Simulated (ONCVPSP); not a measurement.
Ba (Z = 56) ONCV: all-electron and pseudo phase curves

* Element: barium
* Generator: ONCVPSP 4.0.1
* Type: optimised norm-conserving Vanderbilt (ONCV)
* Functional: Wu-Cohen
* Relativity: scalar-relativistic
* Frozen core: [Kr] 4d10
* Valence charge: 10
* Reference configuration: 5s2 5p6 6s2
* Partial waves: 5s+6s: rc 2.70 bohr, ncon 4, nbas 7, qcut 5 1/bohr, 2 projectors; 5p: rc 2.65 bohr, ncon 5, nbas 8, qcut 5.3 1/bohr, 2 projectors, debl 0.9 Ha; d scattering state at 0.14 Ha: rc 2.10 bohr, ncon 4, nbas 7, qcut 4.2 1/bohr, 1 projector
* Local potential: polynomial inside 1.45 bohr (lpopt 5, dvloc0 1 Ha)
* Core correction: polynomial model core, fcfact 0.3

In the d channel the program set the typed energies aside and used 0.050 Ha.

The phase is arctan(r·R′/R) of the radial function R(r), unwrapped; energies in Ha, scanned from -3 to 5 Ha. A pole is an energy at which the radial function vanishes at the test radius. The pseudo phase is shifted by a multiple of π to meet the all-electron one at the reference energy, and phase errors are pseudo minus all-electron; the curves can meet again beyond the range given. Levels narrower than the energy grid can be missing from the lists of poles.

Problem. For each channel, where are the poles, and over which energies does the pseudopotential scatter like the atom?

Solution.

```json
{"channel": "s", "radius (bohr)": "2.74", "reference energy (Ha)": "-0.12", "poles, all-electron": "-1.10, 2.36", "poles, pseudo": "-1.10, 0.43, 2.37", "unbroken range about the reference energy with phases within 0.05 rad": "below 0.4", "phase error 1 Ha above the reference energy (rad)": "-3.135"}
{"channel": "p", "radius (bohr)": "2.69", "reference energy (Ha)": "-0.69", "poles, all-electron": "-0.38, 3.25", "poles, pseudo": "-0.38, 3.09, 4.75", "unbroken range about the reference energy with phases within 0.05 rad": "below 3.6", "phase error 1 Ha above the reference energy (rad)": "-0.000"}
{"channel": "d", "radius (bohr)": "2.13", "reference energy (Ha)": "0.05", "poles, all-electron": "1.92", "poles, pseudo": "1.57, 4.67", "unbroken range about the reference energy with phases within 0.05 rad": "below 1.6", "phase error 1 Ha above the reference energy (rad)": "-0.023"}
```

Note: no bound ghost flagged; GHOST(+) flagged for s at 11.9 eV.

Phases in the s channel:

```json
{"E (Ha)": "-2.98", "all-electron": "1.361", "pseudo": "1.361"}
{"E (Ha)": "-2.54", "all-electron": "1.325", "pseudo": "1.325"}
{"E (Ha)": "-2.10", "all-electron": "1.260", "pseudo": "1.260"}
{"E (Ha)": "-1.66", "all-electron": "1.035", "pseudo": "1.035"}
{"E (Ha)": "-1.22", "all-electron": "-1.393", "pseudo": "-1.393"}
{"E (Ha)": "-0.78", "all-electron": "-1.759", "pseudo": "-1.759"}
{"E (Ha)": "-0.34", "all-electron": "-1.960", "pseudo": "-1.960"}
{"E (Ha)": "0.10", "all-electron": "-2.466", "pseudo": "-2.467"}
{"E (Ha)": "0.54", "all-electron": "-3.882", "pseudo": "-6.993"}
{"E (Ha)": "0.98", "all-electron": "-4.408", "pseudo": "-7.545"}
{"E (Ha)": "1.42", "all-electron": "-4.569", "pseudo": "-7.708"}
{"E (Ha)": "1.86", "all-electron": "-4.651", "pseudo": "-7.790"}
{"E (Ha)": "2.30", "all-electron": "-4.706", "pseudo": "-7.846"}
{"E (Ha)": "2.74", "all-electron": "-4.754", "pseudo": "-7.894"}
{"E (Ha)": "3.18", "all-electron": "-4.807", "pseudo": "-7.948"}
{"E (Ha)": "3.62", "all-electron": "-4.885", "pseudo": "-8.030"}
{"E (Ha)": "4.06", "all-electron": "-5.063", "pseudo": "-8.234"}
{"E (Ha)": "4.50", "all-electron": "-5.997", "pseudo": "-9.557"}
{"E (Ha)": "4.94", "all-electron": "-7.408", "pseudo": "-10.658"}
```

Timing: the ONCVPSP run behind this took 5.6 s of wall time on one thread (processor not recorded).
